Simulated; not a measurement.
Ionisation of the mendelevium ion Md+, [Rn] 5f13 7s1, to [Rn] 5f13 as the strength of local exchange is varied. All-electron calculation, scalar-relativistic Kohn-Sham, Slater X-alpha exchange (alpha = 2/3 is LDA exchange), no correlation, spin-polarised, spherical densities, finite nucleus; open shells are filled with parallel spins first (spin-orbit coupling, left out, can overturn this in heavy ions); Fermi nuclear charge, rms radius 5.89 fm (estimated from 0.836 A^(1/3) + 0.57 fm). Program: a radial shooting solver on a logarithmic mesh with Libxc functionals.

alpha  E(Md+) (hartree)  exchange (hartree)  IE (eV)  -e of the level emptied (eV)  <r> of it (bohr)
0.577       -35507.9492           -460.2512   11.871                    8.994 (7s)             3.543
0.667       -35580.5277           -533.2085   12.439                    9.589 (7s)             3.471
0.747       -35645.1755           -598.3212   12.958                   10.136 (7s)             3.409
0.801       -35688.8837           -642.4113   13.316                   10.514 (7s)             3.368
0.804       -35691.3136           -644.8641   13.336                   10.535 (7s)             3.366
0.914       -35780.5318           -735.0359   14.080                   11.329 (7s)             3.286

NIST Atomic Spectra Database: 12.4 +/- 0.4 eV (semi-empirical). The Delta-SCF value meets it near alpha = 0.66. Open shells are spherical and high-spin; term and fine-structure splittings are not resolved. Spin-orbit splitting is averaged out at the scalar-relativistic level.

Cost: 12 timed runs behind this needed 0.45 to 0.66 s of wall time each (median 0.47 s), on one thread (processor not recorded).
